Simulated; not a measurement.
`[CH3][Ga]([NH2])[Cl]` + `N#CB(N)O` → `[CH3][Ga]([Cl])[C]#N` + `NB(N)O`  (redistribution)

Calculated with an electronic-structure code (gas phase, PBE0-D4/def2-TZVP geometries, no zero-point term in ΔE). CCSD(T)/CBS is the MP2 limit (def2-TZVPP, def2-QZVPP) plus CCSD(T) − MP2 in def2-TZVPP, frozen cores. DFT in def2-TZVPP. For Ga outer-core shells are correlated without core-valence functions, which leaves a few kJ/mol of doubt a bond. Scalar relativity is left out up to krypton. Each species was taken in one conformer, which may not be the lowest.

| level | ΔE (eV) |
| --- | --- |
| r2SCAN | -0.09 |
| CAM-B3LYP | -0.13 |
| HF/def2-SVP | -0.25 |
| MP2/def2-TZVPP | -0.12 |

Problem. What does CCSD(T)/CBS give? (An estimate is asked.)

Solution. The calculation gave: -0.11 eV. The listed levels differ from it by 0.02, -0.02, -0.14, -0.01 eV.

Largest T1 diagnostic among the species: 0.013.

From r2SCAN to r2SCAN0 (25 % exact exchange), in def2-TZVPP and without D4, ΔE moves by −0.05 eV. Leaving LDA and LC-ωPBE aside and taking each functional with its dispersion term where it has one, the values, not all of them listed here, spread over 0.12 eV, from BHLYP-D4 to PBE-D4.

CCSD(T)/CBS has its own doubt, a few kJ/mol and more with outer-core shells, so smaller differences from it don't rank the levels.

Wall times of runs on species here (8 to 9 atoms): LC-wPBE/def2-TZVPP single point (2 runs), 1.8 to 2.5 s each; PBE0-D4/def2-TZVP vibrational analysis (4 runs), 87 s to 1.8 min each. They ran on 2 to 4 threads of Arm Neoverse V1 or Arm Neoverse V2 (where recorded). Some hosts were shared with other jobs. The program was a development build.
